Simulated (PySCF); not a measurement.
Choosing a molecule for a target property.

All species are isolated and taken at one optimised geometry, non-relativistic unless stated; the electronic structure was computed with PySCF and density fitting.

Dipoles, sizes and rotational constants follow the conformer. The torsions of the flexible species, by atom-mapped SMILES:
- `[H]/[N:4]=[CH:3]/[C:2](=[CH2:1])[CH:5]=[C:6]([CH3:7])[CH3:8]`: C1–C2–C3–N4 175°, C1–C2–C5–C6 39°
- `[N:1]#[C:2][CH2:3][CH2:4][CH:5]1[CH2:6][CH2:7][CH2:8]1`: C2–C3–C4–C5 65°, C3–C4–C5–C6 176°

The conformers of `O=C1CCCC[C@H]1F`, `C[C@@H]1C[C@H](F)[C@@H]2O[C@@H]21`, `C/N=C\C1SCCCS1` and `[C-]#[N+]C1CCCCC1` aren't listed.

Question: Wanted: HOMO–LUMO gap between 6.4 eV and 8 eV (PBE0/pcSseg-1) and HOMO energy above -8 eV (PBE0/pcSseg-1), at GFN2-xTB geometries. Which candidate meets both?
A. `N#CCCC1CCC1`
B. `[H]/N=C/C(=C)C=C(C)C`
C. `Fc1ncccn1`
D. `C[C@@H]1C[C@H](F)[C@@H]2O[C@@H]21`
E. `C/N=C\C1SCCCS1`
F. `O=C1CCCC[C@H]1F`
G. `C1CCC([N+]#[C-])CC1`

Answer: F. Computed values:
```csv
species,HOMO–LUMO gap,HOMO energy
[H]/N=C/C(=C)C=C(C)C,5.33 eV,-6.50 eV
C/N=C\C1SCCCS1,5.82 eV,-6.35 eV
Fc1ncccn1,6.24 eV,-7.90 eV
O=C1CCCC[C@H]1F,6.48 eV,-7.26 eV
C[C@@H]1C[C@H](F)[C@@H]2O[C@@H]21,9.09 eV,-7.78 eV
C1CCC([N+]#[C-])CC1,9.28 eV,-8.39 eV
N#CCCC1CCC1,9.41 eV,-8.65 eV
```

Time and hardware: 7 timed runs behind this (PBE0/pcSseg-1 NMR shielding; inputs of 10 to 20 atoms) needed 10 s to 1.7 min of wall time each (median 31 s), on one thread of various AMD EPYC and Intel Xeon processors (where recorded). Some hosts were shared with other jobs, which can slow a run.
